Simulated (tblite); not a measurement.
Compound: C₂H₁₃BSi₄.
SMILES with atom numbers: `[SiH3:1][CH2:2][Si@H:3]1[BH:4][CH2:5][SiH2:6][SiH2:7]1` (hydrogens: H8, H9, H10 on Si1; H11, H12 on C2; H13 on Si3; H14 on B4; H15, H16 on C5; H17, H18 on Si6; H19, H20 on Si7)

Computed with GFN2-xTB (tblite), gas phase: L-BFGS steps from a force-field or distance-geometry start until the largest atomic force falls under 0.01 eV/Å.

Step 71: E = -516.6967 eV
```
atom  x, y, z in Å  |  force x, y, z in eV/Å
Si1     2.3547    1.0184   -0.2147    0.002   0.014   0.007
C2      2.0627   -0.7954   -0.6747   -0.003   0.037   0.001
Si3     0.2811   -1.4156   -0.2782    0.005   0.030  -0.022
B4     -0.2841   -0.7621    1.4985   -0.017   0.004  -0.004
C5     -1.7232   -0.1840    1.6058   -0.001  -0.023   0.009
Si6    -2.0816    1.0702    0.1657    0.031  -0.025  -0.048
Si7    -1.2750   -0.2242   -1.5896    0.000   0.015  -0.002
H8      1.9423    1.2458    1.1749    0.016   0.032  -0.024
H9      3.7735    1.3791   -0.3331   -0.040  -0.003  -0.036
H10     1.5402    1.8707   -1.0919    0.041   0.001   0.018
H11     2.2775   -0.9340   -1.7351   -0.011  -0.031   0.015
H12     2.7872   -1.4104   -0.1387   -0.057  -0.022   0.000
H13     0.3046   -2.8652   -0.5982   -0.012   0.007   0.021
H14     0.4685   -0.6213    2.3914   -0.032  -0.001   0.024
H15    -1.9743    0.2743    2.5609    0.022  -0.002   0.060
H16    -2.4750   -0.9579    1.4306    0.015  -0.033  -0.027
H17    -3.4934    1.4671    0.3029    0.020  -0.006   0.011
H18    -1.3141    2.2963    0.4401   -0.018   0.004   0.016
H19    -0.8272    0.5906   -2.7268    0.042   0.020  -0.025
H20    -2.3496   -1.0317   -2.1926   -0.003  -0.018   0.006
```

Step 72: E = -516.6977 eV
```
atom  x, y, z in Å  |  force x, y, z in eV/Å
Si1     2.3562    1.0202   -0.2187    0.002  -0.002   0.000
C2      2.0637   -0.7950   -0.6755   -0.009   0.034   0.003
Si3     0.2815   -1.4138   -0.2739    0.019   0.043  -0.047
B4     -0.2878   -0.7661    1.5016   -0.018   0.050   0.019
C5     -1.7268   -0.1861    1.6061   -0.012  -0.055   0.015
Si6    -2.0807    1.0693    0.1661    0.018  -0.007  -0.033
Si7    -1.2739   -0.2240   -1.5892    0.017   0.021   0.014
H8      1.9469    1.2497    1.1715    0.013   0.031  -0.026
H9      3.7746    1.3798   -0.3404   -0.033  -0.002  -0.034
H10     1.5427    1.8714   -1.0978    0.038   0.000   0.021
H11     2.2753   -0.9357   -1.7369   -0.015  -0.026   0.036
H12     2.7897   -1.4099   -0.1405   -0.068  -0.012  -0.006
H13     0.3025   -2.8617   -0.5939   -0.008  -0.022   0.014
H14     0.4607   -0.6208    2.3975   -0.024  -0.013   0.018
H15    -1.9801    0.2703    2.5623    0.024  -0.009   0.039
H16    -2.4767   -0.9626    1.4285    0.021  -0.005  -0.024
H17    -3.4932    1.4676    0.3017    0.036  -0.007   0.010
H18    -1.3106    2.2943    0.4439   -0.031  -0.012   0.011
H19    -0.8212    0.5943   -2.7220    0.036   0.014  -0.028
H20    -2.3479   -1.0304   -2.1932   -0.006  -0.020  -0.002
```

Question: Estimate the geometry and energy of step 73. (The exact step hangs on the optimiser's Hessian estimate; all steps are aligned on step 72, rigid shifts and turns removed.)

Answer: E = -516.6988 eV, largest force 0.091 eV/Å
```
atom  x, y, z in Å  |  force x, y, z in eV/Å
Si1     2.3585    1.0222   -0.2238    0.002  -0.018  -0.006
C2      2.0650   -0.7940   -0.6766   -0.020   0.020   0.004
Si3     0.2830   -1.4109   -0.2693    0.019   0.044  -0.056
B4     -0.2929   -0.7691    1.5051   -0.006   0.083   0.037
C5     -1.7324   -0.1902    1.6069   -0.020  -0.065   0.019
Si6    -2.0793    1.0676    0.1665    0.002   0.010  -0.001
Si7    -1.2717   -0.2235   -1.5882    0.031   0.025   0.011
H8      1.9527    1.2550    1.1665    0.008   0.030  -0.019
H9      3.7757    1.3806   -0.3503   -0.014   0.001  -0.033
H10     1.5466    1.8716   -1.1049    0.026   0.007   0.018
H11     2.2715   -0.9383   -1.7389   -0.012  -0.017   0.048
H12     2.7918   -1.4095   -0.1430   -0.070  -0.004  -0.008
H13     0.3005   -2.8580   -0.5879   -0.004  -0.042   0.008
H14     0.4501   -0.6187    2.4049   -0.011  -0.023   0.012
H15    -1.9871    0.2647    2.5646    0.018  -0.027   0.003
H16    -2.4798   -0.9688    1.4246    0.022   0.023  -0.014
H17    -3.4917    1.4690    0.3013    0.045  -0.008   0.008
H18    -1.3069    2.2912    0.4499   -0.039  -0.026   0.006
H19    -0.8136    0.5992   -2.7162    0.027   0.003  -0.027
H20    -2.3451   -1.0292   -2.1941   -0.003  -0.017  -0.008
```

The energy changes by -0.0011 eV. The first-order estimate −F·Δx gives -0.0015 eV and the mean of the old and new forces, exact on a quadratic surface, -0.0011 eV. The step makes an angle of 76° with the force vector and moves no atom by more than 0.013 Å.

What follows is the cost of the whole relaxation. Time: 7.0 s. Hardware: Intel Xeon at 2.50 GHz, one thread, shared host with 64 logical CPUs at a one-minute load of 61.
